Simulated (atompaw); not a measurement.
## Building the PAW (atompaw) potential for Nb (Z = 41) (PBE, scalar-relativistic).

The input file (atompaw 4.2.0.5):

```
Nb 41
GGA-PBE scalarrelativistic loggrid 1500 logderivrange -2 5 176
5 5 4 0 0 0
5 0 1
5 1 0
4 2 4
0 0 0
c
c
c
c
v
c
c
c
v
c
v
2
3.00 2.55 2.55 2.60
y
1.25
n
y
1.05
n
y
0.1
n
custom rrkj gramschmidtortho sinc
bessel
3.00
3.00
3.00
3.00
2.85
3.00
PWSCFOUT
UPFDX 0.0125d0 UPFXMIN -7.d0 UPFZMESH 41.d0
END
```

Command:

```bash
atompaw < Nb.input > Nb.log
```

Output (summary file):

```
Completed calculations for Nb (AE)

 Exchange-correlation type: GGA, Perdew-Burke-Ernzerhof

 Radial integration grid is logarithmic
 r0 =   2.0915511E-04 h =   8.5753594E-03   n =      1500 rmax =   8.0000000E+01

 Scalar relativistic calculation

 AEatom converged in  33 iterations
   nz     =  41.00
   delta  =       4.879834127461E-16

 All Electron Orbital energies:
  n  l      occupancy      energy
  1  0      2.0000000E+00 -1.3824058E+03
  2  0      2.0000000E+00 -1.9336355E+02
  3  0      2.0000000E+00 -3.2262454E+01
  4  0      2.0000000E+00 -4.2918744E+00
  5  0      1.0000000E+00 -2.9267998E-01
  2  1      6.0000000E+00 -1.7265383E+02
  3  1      6.0000000E+00 -2.5492400E+01
  4  1      6.0000000E+00 -2.5372551E+00
  5  1      0.0000000E+00 -8.1638024E-02
  3  2      1.0000000E+01 -1.4427118E+01
  4  2      4.0000000E+00 -2.2346236E-01

 Total energy
   Total                    :    -7639.22426351919512

 ---
 Completed calculations for Nb (SC)

 Exchange-correlation type: GGA, Perdew-Burke-Ernzerhof

 Radial integration grid is logarithmic
 r0 =   2.0915511E-04 h =   8.5753594E-03   n =      1500 rmax =   8.0000000E+01

 Scalar relativistic calculation

 SCatom converged in   1 iterations
   nz     =  41.00
   delta  =       1.041093980494E-17

 Valence Electron Orbital energies:
  n  l      occupancy      energy
   5  0      1.0000000E+00 -2.9267998E-01
   5  1      0.0000000E+00 -8.1638025E-02
   4  2      4.0000000E+00 -2.2346236E-01

 Total energy
   Total                    :    -7639.22426351828835
   Valence                  :     -242.53610037754640

 PAW parameters:
       lmax =            2
         rc =    3.0227674302038152
        irc =         1118
   rc_shape =    2.5682602062665714
    rc_vloc =    2.5682602062665714
    rc_core =    2.6126912247201814
   Vloc: truncated form - Vps(r)=A.sin(qr)/r for r<rc
   Projector type: RRKJ pseudization + Gram-Schmidt ortho.
   Sinc^2 compensation charge shape zeroed at   2.5683E+00

 Number of basis functions     6
 No.   n  nodes  l      Energy         Cp coeff         Occ
  1    5    4    0   -0.2926800E+00  0.1000000E+01  0.1000000E+01
  2  999    5    0    0.1250000E+01  0.6009226E-01  0.0000000E+00
  3    5    3    1   -0.8163802E-01  0.1000000E+01  0.0000000E+00
  4  999    4    1    0.1050000E+01  0.4044546E-01  0.0000000E+00
  5    4    1    2   -0.2234624E+00  0.1000000E+01  0.4000000E+01
  6  999    2    2    0.1000000E+00  0.6069396E-02  0.0000000E+00

 Eigenvalues of overlap operator (in the basis of projectors):
    1        4.19347838E-03
    2        2.26524733E-02
    3        6.23094884E-01
    4        2.25395746E+00
    5        8.85054038E+00
    6        1.47413401E+01

 Orbital leakage outside PAW augmentation regions
   orb  is_core?  %out_of_sphere
   1 0    T           0.00
   2 0    T          -0.00
   3 0    T           0.00
   4 0    T           0.08
   5 0    F          66.39
   2 1    T           0.00
   3 1    T           0.00
   4 1    T           0.46
   5 1    F          89.59
   3 2    T           0.00
   4 2    F          19.44

 Summary of PAW energies
   Total valence energy     :   -242.53610215703884
   Smooth energy            :      7.46673981751479
   One center               :   -250.00284197455363
   Smooth kinetic           :      5.24314571311014
   Vloc energy              :      0.96490540051610
   Smooth exch-corr         :     -2.86864266223762
   One-center xc            :   -234.46267560086477
```

The run took about 6.5 s on one core of a shared server CPU.
